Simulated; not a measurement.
Polarisability of the astatine ion At2+, [Hg] 6p3, at imaginary frequency. Calculated with a radial shooting solver on a logarithmic mesh with Libxc functionals: non-relativistic Kohn-Sham, LB94 model potential, spin-unpolarised, spherical densities, point nucleus; relativity is left out, which matters for an element this heavy. Response by self-consistent Sternheimer equations with the Hartree and adiabatic LDA kernel.

w (hartree)  alpha1(iw) (bohr^3)
0.00266                    17.40
0.0143                     17.39
0.0360                     17.33
0.0697                     17.13
0.118                      16.65
0.186                      15.67
0.280                      13.96
0.413                      11.49
0.605                      8.581
0.892                      5.834
1.35                       3.682
2.12                       2.158
3.59                       1.097
6.94                      0.4193
17.5                      0.1010

Static values: alpha1 = 17.40 bohr^3 (2.578 angstrom^3; uncoupled 30.68). C6 = 143.6, triple-dipole C9 = 1756 atomic units. One-pole (London) frequency 4 C6 / (3 alpha1^2) = 0.632 hartree, against 1.038 for minus the highest occupied eigenvalue.

Cost: the run behind this took 2.2 s (wall time) on one thread (processor not recorded).
